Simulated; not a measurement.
Hs+, 107 electrons, occupied as [Rn] 5f14 6d5 7s1 7p1 (not the ground configuration).

Calculated with a radial shooting solver on a logarithmic mesh with Libxc functionals: scalar-relativistic Kohn-Sham, PBE, spin-polarised, spherical densities, point nucleus; open shells are filled with parallel spins first (spin-orbit coupling, left out, can overturn this in heavy ions).

Energy parts (hartree):
part                        energy
total                  -42624.5220
kinetic                 55473.2712
electron-nucleus      -112757.2071
Hartree                 15296.9830
exchange-correlation     -637.5691

Orbitals (lengths in bohr, moments of r in powers of bohr; <r^-3> diverges for s and p1/2; r(max) is where P^2 peaks; r(90%) holds 90 % of the orbital's charge):
orbital,occ.,eigenvalue (hartree),<r^-3>,r(90%),<r^2>,r(max)
1s up,1,-6437.499,-,0.0198,0.0001580,0.005744
1s down,1,-6437.499,-,0.0198,0.0001580,0.005744
2s up,1,-1287.753,-,0.0693,0.002312,0.03662
2s down,1,-1287.748,-,0.0693,0.002312,0.03662
2p up,3,-986.1335,97690,0.0717,0.002341,0.03347
2p down,3,-986.1284,97690,0.0717,0.002341,0.03347
3s up,1,-341.5261,-,0.169,0.01500,0.1055
3s down,1,-341.5240,-,0.169,0.01500,0.1055
3p up,3,-260.7531,25310,0.185,0.01764,0.1133
3p down,3,-260.7510,25310,0.185,0.01764,0.1133
3d up,5,-209.0763,2337,0.175,0.01498,0.09361
3d down,5,-209.0725,2337,0.175,0.01498,0.09361
4s up,1,-95.61862,-,0.349,0.06728,0.2340
4s down,1,-95.61387,-,0.349,0.06728,0.2340
4p up,3,-69.50608,7223,0.392,0.08398,0.2598
4p down,3,-69.50175,7223,0.392,0.08398,0.2598
4d up,5,-49.81995,625.4,0.413,0.09057,0.2624
4d down,5,-49.81481,625.4,0.413,0.09056,0.2624
4f up,7,-30.98107,146.3,0.408,0.08289,0.2220
4f down,7,-30.97619,146.3,0.408,0.08288,0.2220
5s up,1,-24.03090,-,0.683,0.2640,0.4692
5s down,1,-24.01972,-,0.684,0.2641,0.4692
5p up,3,-15.46942,1996,0.793,0.3521,0.5347
5p down,3,-15.45971,1995,0.793,0.3521,0.5348
5d up,5,-8.44514,149.8,0.920,0.4600,0.5904
5d down,5,-8.43525,149.9,0.919,0.4593,0.5905
6s up,1,-4.32670,-,1.45,1.169,0.9508
6s down,1,-4.27795,-,1.43,1.152,0.9479
6p up,3,-2.19200,350.8,1.86,1.880,1.164
6p down,3,-2.09595,365.4,1.83,1.833,1.154
5f up,7,-2.01106,23.25,1.23,0.7608,0.6699
5f down,7,-1.98716,23.52,1.22,0.7452,0.6693
7s up,1,-0.67167,-,3.61,7.088,2.236
6d up,5,-0.62572,13.78,2.88,4.236,1.574
7s down,0,-0.52701,-,3.65,7.238,2.249
6d down,0,-0.48328,14.45,2.88,4.207,1.545
7p up,1,-0.32068,37.87,5.23,14.44,3.087

The highest occupied level is 7p up at -8.726 eV. The configuration is held as typed, so some empty levels lie below it. Summed over all electrons, <r^2> = 76.95 bohr^2, which gives a Langevin (diamagnetic) susceptibility term of -60.9 x 10^-6 cm^3/mol.

Timing: the run behind this needed 0.53 s of wall time on one thread (processor not recorded).
